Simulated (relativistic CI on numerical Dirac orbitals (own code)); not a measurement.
## Inner-shell lines of Tb37+

Method of calculation: Dirac-Coulomb-Breit CI, separate exchange-only KLI orbitals for each configuration, model QED (radiative potential, 1s self-energy scaled to tabulated hydrogen-like ionisation energies), valence Slater integrals scaled by 0.85 (own radial code, finite nucleus).

Configurations in the expansion (outside the closed core 1s2 2s2 3s2 3p6 3d10): 2p6, 2p5 4s, 2p5 4d. Levels of other configurations are missing.

The table holds the strongest lines. The upper levels have an inner-shell vacancy. Auger decay, open to those above the ionisation limit, is not computed, and radiative decays to configurations outside the model are missing too. Absolute energies can be off by a few tenths of a per cent, and at this charge the scaling can make term splittings too narrow, so close lines can change order. LS names give the leading component, which can be well under half, for lower levels too. Brackets number the levels in order of energy.

```
E (eV)              Upper         Lower   A (s⁻¹)  gA (s⁻¹)
7431.0   2p5 4s 1P°_1 [3]  2p6 1S_0 [1]  1.70e+13  5.11e+13
7676.6   2p5 4d 3P°_1 [5]  2p6 1S_0 [1]  6.15e+12  1.84e+13
7694.9  2p5 4d 1P°_1 [11]  2p6 1S_0 [1]  3.30e+14  9.91e+14
8172.4  2p5 4s 3P°_1 [13]  2p6 1S_0 [1]  5.87e+12  1.76e+13
8423.0  2p5 4d 3D°_1 [15]  2p6 1S_0 [1]  1.95e+14  5.86e+14
```

Run time: the calculation behind this needed 0.096 s of wall time on one thread (processor not recorded).
